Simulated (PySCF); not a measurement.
Predicted microwave data (PBE0/pcSseg-1 in PySCF (dipole) on a GFN2-xTB geometry, gas phase) for one isomer of C6H8ClFO:

| Quantity | Value |
| --- | --- |
| Rotational constants | A = 1458, B = 1328, C = 1027 MHz |
| Dipole components | \|μa\| = 1.43 D, \|μb\| = 1.90 D, \|μc\| = 0.03 D |
| Inertial defect | -235.15 u·Å² |
| κ | 0.39 |

Task: Which candidate fits, each taken in the one conformer that was computed?
A. `[CH3:1][CH:2]([CH3:3])/[CH:4]=[C:5](/[Cl:6])[C:7](=[O:8])[F:9]` with C1–C2–C4–C5 128°, C4–C5–C7–O8 4°
B. `[CH2:1]=[CH:2][CH2:3][C@:4]([CH3:5])([F:6])[C:7](=[O:8])[Cl:9]` with C1–C2–C3–C4 115°, C2–C3–C4–C5 -178°, C3–C4–C7–O8 -71°
C. `[F:1][C@H:2]1[CH:3]=[C:4]([CH2:5][Cl:6])[CH2:7][O:8][CH2:9]1` with C3–C4–C5–Cl6 107°, F1–C2–C3–C4 141°, C3–C4–C7–O8 12°, C4–C7–O8–C9 -45°, C7–O8–C9–C2 66°
D. `[CH3:1][C:2]1([CH3:3])[CH2:4][C@:5]1([F:6])[C:7](=[O:8])[Cl:9]` with C4–C5–C7–O8 -25°

Result: B. It is C=CC[C@](C)(F)C(=O)Cl, an asymmetric top, point group C1. The candidates at the same level (rigid rotor, commonest isotopes):

```json
{"SMILES": "F[C@H]1C=C(CCl)COC1", "A (MHz)": "2400", "B (MHz)": "789.1", "C (MHz)": "675.5", "μa (D)": "0.23", "μb (D)": "0.41", "μc (D)": "1.85", "Δ (u·Å²)": "-102.83", "point group": "C1", "rotor": "asymmetric top"}
{"SMILES": "CC(C)/C=C(/Cl)C(=O)F", "A (MHz)": "1955", "B (MHz)": "864.3", "C (MHz)": "686.0", "μa (D)": "2.96", "μb (D)": "1.88", "μc (D)": "0.00", "Δ (u·Å²)": "-106.56", "point group": "near Cs", "rotor": "asymmetric top"}
{"SMILES": "C=CC[C@](C)(F)C(=O)Cl", "A (MHz)": "1458", "B (MHz)": "1328", "C (MHz)": "1027", "μa (D)": "1.43", "μb (D)": "1.90", "μc (D)": "0.03", "Δ (u·Å²)": "-235.15", "point group": "C1", "rotor": "asymmetric top"}
{"SMILES": "CC1(C)C[C@]1(F)C(=O)Cl", "A (MHz)": "2262", "B (MHz)": "1039", "C (MHz)": "863.0", "μa (D)": "3.25", "μb (D)": "0.34", "μc (D)": "0.08", "Δ (u·Å²)": "-124.11", "point group": "C1", "rotor": "asymmetric top"}
```

`CC1(C)C[C@]1(F)C(=O)Cl` has A 55 % too high; `F[C@H]1C=C(CCl)COC1` has A 65 % too high; `CC(C)/C=C(/Cl)C(=O)F` has B 35 % too low. No structure here is proved a minimum.

Cost: 4 timed runs behind this (PBE0/pcSseg-1 NMR shielding; inputs of 17 atoms) took 33 to 85 s of wall time each, on one thread of various AMD EPYC and Arm Neoverse processors. The hosts were shared with other jobs, which can slow a run.
